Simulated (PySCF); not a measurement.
Simulated absorption spectrum

Species: C5H4N4.
Cartesian coordinates in Å at the GFN2-xTB level; atoms count from 1:
```xyz
13
C5H4N4 angstrom
C     -2.142    0.177    0.288
C     -0.757   -0.290    0.014
C      0.352    0.555    0.097
C      1.576   -0.043   -0.192
C      2.783    0.708   -0.146
N      3.728    1.352   -0.097
N      1.648   -1.341   -0.523
N      0.581   -2.046   -0.574
N     -0.591   -1.569   -0.321
H     -2.213    0.564    1.303
H     -2.836   -0.648    0.163
H     -2.405    0.984   -0.396
H      0.272    1.597    0.366
```

Method: PySCF, TDDFT B3LYP/def2-SVPD, vertical, gas phase, core orbitals frozen in the response.

Computed states:

```csv
state,E (eV),f
S1,2.94,0.0008
S2,3.37,0.0028
S3,3.82,0.0012
S4,4.22,0.0020
S5,5.45,0.017
S6,5.85,0.154
S7,5.95,0.0000
S8,6.29,0.0077
```

Broadening: Gaussians 0.5 eV wide at half height, area fixed by f = 4.319×10⁻⁹ ∫ε dν̃. The width is an assumption, not a result. The curve ends short of the highest state used, and states not computed would add to its high-energy end.

Problem. What does the envelope look like, and where are its maxima?

Solution. 
λ (nm), ε (L mol⁻¹ cm⁻¹) and a bar:
```
    217.7       6741 ##############################
    224.1       3494 ################
    230.4       1584 #######
    236.7        697 ###
    243.1        260 #
    249.4         77 
    255.8         19 
    262.1          9 
    268.4         19 
    274.8         43 
    281.1         74 
    287.5        102 
    293.8        117 #
    300.1        118 #
    306.5        111 
    312.8        103 
    319.2         98 
    325.5         97 
    331.8        100 
    338.2        109 
    344.5        123 #
    350.8        139 #
    357.2        154 #
    363.5        163 #
    369.9        163 #
    376.2        156 #
    382.5        143 #
    388.9        127 #
    395.2        111 
    401.6         95 
    407.9         82 
    414.2         71 
    420.6         62 
    426.9         54 
    433.3         47 
    439.6         40 
    445.9         34 
    452.3         28 
    458.6         23 
    464.9         18 
    471.3         14 
    477.6         11 
    484.0          8 
    490.3          6 
    496.6          5 
    503.0          3 
    509.3          2 
    515.7          2 
    522.0          1 
    528.3          1 
    534.7          1 
    541.0          0 
    547.4          0 
    553.7          0 
    560.0          0 
    566.4          0
```

Maxima: 367 nm (3.37 eV), ε about 160, made up of S2 (93%); 297 nm (4.17 eV), ε about 120, made up of S3 (13%) and S4 (87%) (ε in L mol⁻¹ cm⁻¹; maxima over ε = 5, shares over 10%). At its high-energy end, 5.69 eV, the curve is still rising (ε about 6600, from S6).

Problem. Does any computed singlet lie in the visible range?

Solution. S1 lies in the visible range (380 to 750 nm), at 422 nm, f = 0.0008; light of that wavelength is violet, and its complementary colour is yellow-green; a Tamm–Dancoff triplet lies at 529 nm, without intensity as long as spin–orbit coupling is left out.

Problem. What would ε be at 3.37 eV, the highest of these maxima, with half the width (0.25 eV)?

Solution. About 304 L mol⁻¹ cm⁻¹ against 164, a factor of about 1.9; a lone state at its own centre would give exactly 2.

Problem. Coming from long wavelengths, where does ε first pass 100 L mol⁻¹ cm⁻¹?

Solution. At about 399 nm (3.11 eV), 0.17 eV above S1.

Rough CPU time on one thread of a shared machine: about 80 s.

The TDDFT B3LYP/def2-SVPD run behind this (13 atoms in its input) took 83 s (wall time) on one thread (processor not recorded).
